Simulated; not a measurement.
Species: BiCl, net charge 0, triplet state. 
Coordinates optimised at B3LYP-D3(BJ)/def2-TZVP:
```xyz
2

Bi     0.0000     0.0000    -0.4184
Cl     0.0000     0.0000     2.0429
```
Charge 0, spin multiplicity 3.

Basis-set convergence of Hartree-Fock and MP2 correlation energies (hartree) with the program. Frozen core in correlated methods unless marked; unrestricted references for open shells; no spin-orbit coupling. The frozen core is the preceding noble-gas configuration, with the filled d and f shells of earlier blocks. Past Kr the def2 sets carry scalar-relativistic core potentials.

```json
[
 {"basis": "def2-SVPD", "functions": "59", "E(HF)": "-672.97386", "E(corr, MP2)": "-0.19670"},
 {"basis": "def2-TZVPPD", "functions": "107", "E(HF)": "-673.13024", "E(corr, MP2)": "-0.25753"},
 {"basis": "def2-QZVPPD", "functions": "167", "E(HF)": "-673.14410", "E(corr, MP2)": "-0.28307"}
]
```

### Question
Extrapolate the correlation energy of the two largest sets (X = 3 and 4) as X^-3.

### Answer
E(corr) = (64·(-0.28307) - 27·(-0.25753))/37 = -0.3017 Eh, an estimate of the basis-set limit. The largest set recovers 93.8 % of it.
